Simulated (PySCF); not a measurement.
C₂H₈ClInS (SMILES S.[CH3][In]([CH3])[Cl]), singlet, geometry from GFN2-xTB (such geometries of metal compounds can be far from the true shape) (all electrons, no relativity); CASSCF(2,4)/STO-3G in PySCF.

The PySCF input:
```python
from pyscf import gto, scf, mcscf
import numpy

mol = gto.Mole()
mol.atom = '''
    In    0.30284934    0.43278781    0.13350332
    Cl    1.15325290   -1.28897929   -1.23219223
    C     0.88558087    0.10977742    2.26238675
    H     1.22164309   -0.91946648    2.37225602
    H     0.03601510    0.29418076    2.91577171
    H     1.69707081    0.78209515    2.53168542
    C    -0.49419133    2.10347573   -1.11138786
    H    -1.44437556    2.44963903   -0.71131548
    H    -0.63042220    1.73797222   -2.12740304
    H     0.21291173    2.92987957   -1.12030429
    S    -2.15335639   -1.03623780    0.26326917
    H    -2.03912559   -1.16437520   -1.05397789
    H    -1.39326913   -2.10359399    0.48059225
'''
mol.basis = 'sto-3g'
mol.verbose = 4
mol.build()

mf = scf.RHF(mol)
mf.kernel()
mc = mcscf.CASSCF(mf, 4, 2)
mc.kernel()
occ = numpy.linalg.eigvalsh(mc.fcisolver.make_rdm1(mc.ci, mc.ncas, mc.nelecas))[::-1]
ss = mc.fcisolver.spin_square(mc.ci, mc.ncas, mc.nelecas)[0]
print('natural occupations', occ.round(4), ' <S^2>', round(ss, 4))
```

It wrote (shortened):

```
PySCF version 2.14.0

[INPUT] verbose = 4
[INPUT] num. atoms = 13
[INPUT] num. electrons = 102
[INPUT] charge = 0
[INPUT] spin (= nelec alpha-beta = 2S) = 0
[INPUT] symmetry False subgroup None
[INPUT] Mole.unit = angstrom
[INPUT] Symbol           X                Y                Z      unit          X                Y                Z       unit  Magmom
[...]
nuclear repulsion = 716.523105216076
number of shells = 35
number of NR pGTOs = 189
number of NR cGTOs = 63
basis = sto-3g
ecp = {}

******** <class 'pyscf.scf.hf.RHF'> ********
method = RHF
initial guess = minao
damping factor = 0
level_shift factor = 0
DIIS = <class 'pyscf.scf.diis.CDIIS'>
diis_start_cycle = 1
diis_space = 8
diis_damp = 0
SCF conv_tol = 1e-09
SCF conv_tol_grad = None
SCF max_cycles = 50
direct_scf = True
direct_scf_tol = 1e-13
Set gradient conv threshold to 3.16228e-05
Initial guess from minao.
init E= -6593.98385938484
[...]
cycle= 1 E= -6610.07413156507  delta_E= -16.1  |g|= 0.489  |ddm|= 3.98
[...]
cycle= 2 E= -6610.21028628304  delta_E= -0.136  |g|= 0.0946  |ddm|= 1.09
[...]
cycle= 3 E= -6610.21679238217  delta_E= -0.00651  |g|= 0.0171  |ddm|= 0.26
[...]
cycle= 4 E= -6610.21705109806  delta_E= -0.000259  |g|= 0.00324  |ddm|= 0.0583
[...]
cycle= 5 E= -6610.21705913613  delta_E= -8.04e-06  |g|= 0.000724  |ddm|= 0.00994
[...]
cycle= 6 E= -6610.21705960432  delta_E= -4.68e-07  |g|= 0.000198  |ddm|= 0.00246
[...]
cycle= 7 E= -6610.21705963601  delta_E= -3.17e-08  |g|= 4.46e-05  |ddm|= 0.000643
[...]
cycle= 8 E= -6610.21705963808  delta_E= -2.07e-09  |g|= 8.2e-06  |ddm|= 0.000176
[...]
cycle= 9 E= -6610.21705963813  delta_E= -5.73e-11  |g|= 1.5e-06  |ddm|= 3.07e-05
[...]
Extra cycle  E= -6610.21705963812  delta_E= 1.09e-11  |g|= 6.5e-07  |ddm|= 3.89e-06
converged SCF energy = -6610.21705963812

******** <class 'pyscf.mcscf.mc1step.CASSCF'> ********
CAS (1e+1e, 4o), ncore = 50, nvir = 9
max_cycle_macro = 50
max_cycle_micro = 4
conv_tol = 1e-07
conv_tol_grad = None
orbital rotation max_stepsize = 0.02
orbital rotation threshold for CI restart = 0.01
augmented hessian ah_max_cycle = 30
augmented hessian ah_conv_tol = 1e-12
augmented hessian ah_linear dependence = 1e-14
augmented hessian ah_level shift = 1e-08
augmented hessian ah_start_tol = 2.5
augmented hessian ah_start_cycle = 3
augmented hessian ah_grad_trust_region = 3
kf_trust_region = 3
kf_interval = 4
ci_response_space = 4
ci_grad_trust_region = 3
with_dep4 0
natorb = False
canonicalization = True
sorting_mo_energy = False
ao2mo_level = 2
internal_rotation = False
******** <class 'pyscf.fci.direct_spin1.FCISolver'> ********
max. cycles = 50
conv_tol = 1e-08
davidson only = False
linear dependence = 1e-12
level shift = 0.001
max iter space = 12
nroots = 1
pspace_size = 400
spin = None
CASCI E = -6610.21931430979  S^2 = 0.0000000
Set conv_tol_grad to 0.000316228
macro iter   1 ( 21 JK    4 micro), CASSCF E = -6610.22169683221  dE = -2.38252241e-03  S^2 = 0.0000000
               |grad[o]|=0.00828  |grad[c]|=0.0165  |ddm|=0.00399  |maxRot[o]|=0.206
macro iter   2 ( 21 JK    4 micro), CASSCF E = -6610.22210306802  dE = -4.06235809e-04  S^2 = 0.0000000
               |grad[o]|=0.00817  |grad[c]|=0.00483  |ddm|=0.0027  |maxRot[o]|= 0.11
macro iter   3 ( 21 JK    4 micro), CASSCF E = -6610.22232662971  dE = -2.23561688e-04  S^2 = 0.0000000
               |grad[o]|=0.00429  |grad[c]|=0.00336  |ddm|=0.00471  |maxRot[o]|=0.104
macro iter   4 ( 21 JK    4 micro), CASSCF E = -6610.22292563122  dE = -5.99001511e-04  S^2 = 0.0000000
               |grad[o]|=0.00394  |grad[c]|=0.00178  |ddm|=0.00672  |maxRot[o]|=0.257
macro iter   5 ( 21 JK    4 micro), CASSCF E = -6610.22357277534  dE = -6.47144124e-04  S^2 = 0.0000000
               |grad[o]|=0.00337  |grad[c]|=0.00298  |ddm|=0.00419  |maxRot[o]|=0.299
macro iter   6 ( 21 JK    4 micro), CASSCF E = -6610.22449526623  dE = -9.22490892e-04  S^2 = 0.0000000
               |grad[o]|=0.00321  |grad[c]|=0.00311  |ddm|=0.00327  |maxRot[o]|=0.314
macro iter   7 ( 21 JK    4 micro), CASSCF E = -6610.22543918670  dE = -9.43920466e-04  S^2 = 0.0000000
               |grad[o]|=0.00293  |grad[c]|=0.0213  |ddm|=0.0258  |maxRot[o]|=0.118
macro iter   8 ( 12 JK    3 micro), CASSCF E = -6610.22781483424  dE = -2.37564754e-03  S^2 = 0.0000000
               |grad[o]|=0.00519  |grad[c]|=0.00701  |ddm|=0.0259  |maxRot[o]|=0.146
macro iter   9 ( 21 JK    4 micro), CASSCF E = -6610.22847529232  dE = -6.60458081e-04  S^2 = 0.0000000
               |grad[o]|=0.00819  |grad[c]|= 0.01  |ddm|=0.014  |maxRot[o]|=0.0368
macro iter  10 ( 21 JK    4 micro), CASSCF E = -6610.22901695992  dE = -5.41667597e-04  S^2 = 0.0000000
               |grad[o]|=0.00675  |grad[c]|=0.00584  |ddm|=0.0135  |maxRot[o]|=0.119
macro iter  11 ( 21 JK    4 micro), CASSCF E = -6610.22948032187  dE = -4.63361947e-04  S^2 = 0.0000000
               |grad[o]|=0.00658  |grad[c]|=0.00632  |ddm|=0.013  |maxRot[o]|=0.101
macro iter  12 ( 21 JK    4 micro), CASSCF E = -6610.22982526274  dE = -3.44940872e-04  S^2 = 0.0000000
               |grad[o]|=0.00643  |grad[c]|=0.00561  |ddm|=0.00996  |maxRot[o]|=0.0805
macro iter  13 ( 21 JK    4 micro), CASSCF E = -6610.23013559977  dE = -3.10337035e-04  S^2 = 0.0000000
               |grad[o]|=0.00615  |grad[c]|=0.00522  |ddm|=0.00884  |maxRot[o]|=0.0746
macro iter  14 ( 21 JK    4 micro), CASSCF E = -6610.23039140238  dE = -2.55802604e-04  S^2 = 0.0000000
               |grad[o]|=0.0058  |grad[c]|=0.00479  |ddm|=0.00605  |maxRot[o]|=0.0447
macro iter  15 ( 21 JK    4 micro), CASSCF E = -6610.23056954890  dE = -1.78146519e-04  S^2 = 0.0000000
               |grad[o]|=0.00533  |grad[c]|=0.00441  |ddm|=0.00397  |maxRot[o]|=0.0183
macro iter  16 ( 21 JK    4 micro), CASSCF E = -6610.23068263631  dE = -1.13087410e-04  S^2 = 0.0000000
               |grad[o]|=0.0049  |grad[c]|=0.0041  |ddm|=0.0033  |maxRot[o]|=0.034
macro iter  17 ( 21 JK    4 micro), CASSCF E = -6610.23075187198  dE = -6.92356680e-05  S^2 = 0.0000000
               |grad[o]|=0.00459  |grad[c]|=0.00394  |ddm|=0.00298  |maxRot[o]|=0.0902
macro iter  18 ( 21 JK    4 micro), CASSCF E = -6610.23132704146  dE = -5.75169482e-04  S^2 = 0.0000000
               |grad[o]|=0.00439  |grad[c]|=0.00393  |ddm|=0.00162  |maxRot[o]|=0.273
macro iter  19 ( 21 JK    4 micro), CASSCF E = -6610.23177860539  dE = -4.51563928e-04  S^2 = 0.0000000
               |grad[o]|=0.00267  |grad[c]|=0.00242  |ddm|=0.000498  |maxRot[o]|=0.307
macro iter  20 ( 19 JK    4 micro), CASSCF E = -6610.23191195007  dE = -1.33344686e-04  S^2 = 0.0000000
               |grad[o]|=0.00156  |grad[c]|=0.000961  |ddm|=0.000576  |maxRot[o]|=0.202
macro iter  21 (  7 JK    2 micro), CASSCF E = -6610.23192112301  dE = -9.17293528e-06  S^2 = 0.0000000
               |grad[o]|=0.000534  |grad[c]|=0.000106  |ddm|=9.26e-05  |maxRot[o]|=0.0157
macro iter  22 (  4 JK    1 micro), CASSCF E = -6610.23192134160  dE = -2.18597052e-07  S^2 = 0.0000000
               |grad[o]|=9.09e-05  |grad[c]|=3.98e-05  |ddm|=8.69e-06  |maxRot[o]|=0.00221
macro iter  23 (  1 JK    1 micro), CASSCF E = -6610.23192134160  dE =  0.00000000e+00  S^2 = 0.0000000
               |grad[o]|=2.65e-05  |grad[c]|=5.73e-07  |ddm|=    0  |maxRot[o]|=    0
1-step CASSCF converged in  23 macro (421 JK  83 micro) steps
CASSCF canonicalization
Density matrix diagonal elements [1.97011472e+00 1.21518384e-02 1.69887408e-02 7.44703063e-04]
CASSCF energy = -6610.23192134160
CASCI E = -6610.23192134160  E(CI) = -1.26854451386407  S^2 = 0.0000000
natural occupations [1.9703e+00 2.8200e-02 8.0000e-04 7.0000e-04]  <S^2> 0.0
```
